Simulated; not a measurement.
Born–Oppenheimer molecular dynamics of BBrClHO (5 atoms, charge 0, multiplicity 1). It starts from a rough guess of a transition structure, not a stationary point.

All numbers below come from an electronic-structure code, UKS PBE-D4/def2-SVP.

```json
{
  "ensemble": "NVE (velocity Verlet)",
  "time step": "0.5 fs",
  "steps asked": "150",
  "starting velocities drawn for": "100 K",
  "seed": "230483"
}
```

Frames 2.5 fs apart, positions in Å, forces in eV/Å.

Velocities at 40 fs (Å/ps):

```
B -0.27 16.28 18.68
Br 1.08 -0.17 2.52
O -11.02 11.45 5.19
H 12.64 -28.57 -40.49
Cl 2.27 -8.93 -12.56
```

```xyz
5
Properties=species:S:1:pos:R:3:forces:R:3 time_fs=40 energy_less_start_eV=-1.150 T=3066
B 0.061 0.099 0.228 0.11 -0.25 0.47
Br 1.172 -1.372 -0.365 0.14 0.12 0.21
O -0.885 0.621 -0.541 -1.33 -0.29 -5.50
H -0.962 0.340 -1.665 0.63 0.82 4.84
Cl 0.051 0.837 1.847 0.45 -0.40 -0.03
5
Properties=species:S:1:pos:R:3:forces:R:3 time_fs=42.5 energy_less_start_eV=-1.244 T=3303
B 0.059 0.138 0.273 -0.73 -0.96 -2.40
Br 1.174 -1.373 -0.358 -0.18 0.56 0.34
O -0.915 0.648 -0.538 0.19 -1.24 -4.35
H -0.915 0.297 -1.618 0.22 1.13 4.45
Cl 0.058 0.814 1.816 0.49 0.51 1.96
5
Properties=species:S:1:pos:R:3:forces:R:3 time_fs=45 energy_less_start_eV=-1.136 T=3003
B 0.054 0.172 0.305 -1.44 -1.67 -5.10
Br 1.177 -1.372 -0.352 -0.46 0.91 0.39
O -0.943 0.672 -0.549 0.94 1.78 6.05
H -0.853 0.307 -1.348 0.38 -2.56 -5.82
Cl 0.064 0.793 1.789 0.58 1.54 4.47
5
Properties=species:S:1:pos:R:3:forces:R:3 time_fs=47.5 energy_less_start_eV=-1.076 T=2838
B 0.042 0.197 0.310 -1.53 -2.19 -6.42
Br 1.179 -1.372 -0.345 -0.62 1.06 0.33
O -0.969 0.701 -0.543 1.91 -0.94 0.89
H -0.767 0.190 -1.337 -0.46 -0.14 -1.10
Cl 0.072 0.774 1.768 0.70 2.22 6.29
5
Properties=species:S:1:pos:R:3:forces:R:3 time_fs=50 energy_less_start_eV=-0.496 T=1383
B 0.020 0.210 0.280 -1.21 -2.04 -5.44
Br 1.181 -1.370 -0.338 -0.69 1.05 0.14
O -0.987 0.728 -0.530 2.72 -3.90 -3.81
H -0.701 0.039 -1.450 -1.58 2.87 3.14
Cl 0.081 0.758 1.759 0.77 2.03 5.98
5
Properties=species:S:1:pos:R:3:forces:R:3 time_fs=52.5 energy_less_start_eV=-0.874 T=2350
B -0.007 0.211 0.220 0.05 -1.58 -1.83
Br 1.182 -1.368 -0.330 -0.79 1.04 -0.07
O -0.996 0.741 -0.530 1.71 -3.41 -4.26
H -0.727 0.048 -1.392 -1.65 2.70 2.28
Cl 0.092 0.746 1.759 0.69 1.25 3.88
5
Properties=species:S:1:pos:R:3:forces:R:3 time_fs=55 energy_less_start_eV=-1.000 T=2660
B -0.034 0.204 0.151 2.11 -1.46 2.43
Br 1.183 -1.365 -0.323 -0.94 1.08 -0.26
O -1.000 0.743 -0.545 -1.24 2.84 2.17
H -0.845 0.195 -1.232 -0.41 -2.99 -5.98
Cl 0.103 0.737 1.766 0.48 0.53 1.65
5
Properties=species:S:1:pos:R:3:forces:R:3 time_fs=57.5 energy_less_start_eV=-1.395 T=3658
B -0.050 0.189 0.093 2.98 -1.64 3.76
Br 1.183 -1.361 -0.316 -0.91 0.92 -0.43
O -1.006 0.752 -0.555 -1.54 0.45 -2.26
H -1.004 0.214 -1.359 -0.76 0.10 -1.25
Cl 0.116 0.728 1.776 0.23 0.17 0.19
5
Properties=species:S:1:pos:R:3:forces:R:3 time_fs=60 energy_less_start_eV=-0.863 T=2327
B -0.049 0.164 0.056 2.02 -1.14 3.11
Br 1.182 -1.356 -0.309 -0.75 0.67 -0.55
O -1.019 0.765 -0.571 -1.98 -1.98 -6.03
H -1.192 0.200 -1.603 0.71 2.42 4.11
Cl 0.128 0.719 1.786 0.00 0.02 -0.65
5
Properties=species:S:1:pos:R:3:forces:R:3 time_fs=62.5 energy_less_start_eV=-1.052 T=2809
B -0.038 0.134 0.037 0.12 0.26 2.19
Br 1.181 -1.351 -0.303 -0.52 0.34 -0.67
O -1.039 0.771 -0.608 -0.94 -2.21 -4.38
H -1.342 0.322 -1.621 1.48 1.71 4.05
Cl 0.141 0.711 1.795 -0.14 -0.11 -1.20
5
Properties=species:S:1:pos:R:3:forces:R:3 time_fs=65 energy_less_start_eV=-1.127 T=2975
B -0.027 0.105 0.029 -1.76 1.73 1.29
Br 1.179 -1.345 -0.297 -0.25 -0.02 -0.78
O -1.061 0.770 -0.659 4.16 0.42 6.27
H -1.418 0.532 -1.434 -1.90 -1.92 -5.21
Cl 0.153 0.702 1.802 -0.25 -0.22 -1.56
5
Properties=species:S:1:pos:R:3:forces:R:3 time_fs=67.5 energy_less_start_eV=-1.053 T=2775
B -0.024 0.085 0.029 -2.67 2.35 0.53
Br 1.177 -1.340 -0.292 0.00 -0.34 -0.85
O -1.069 0.768 -0.692 2.74 -1.06 2.68
H -1.591 0.664 -1.488 0.29 -0.74 -0.69
Cl 0.166 0.693 1.807 -0.37 -0.21 -1.68
```

Of the whole run (75 fs, mean temperature of the second half 2541 K): The conserved energy stayed within 3.9 meV per atom of its start (net change 2.4 meV per atom), so the integration is sound. The kinetic energy rose, since the run started high on the potential surface and went downhill. A run of 0.075 ps of so small a system gives no equilibrium averages. The orbitals were unrestricted but ended closed-shell.

Run time: 6.9 min on 2 threads of Arm Neoverse N1, with other jobs on the host, peak memory 0.17 GiB.
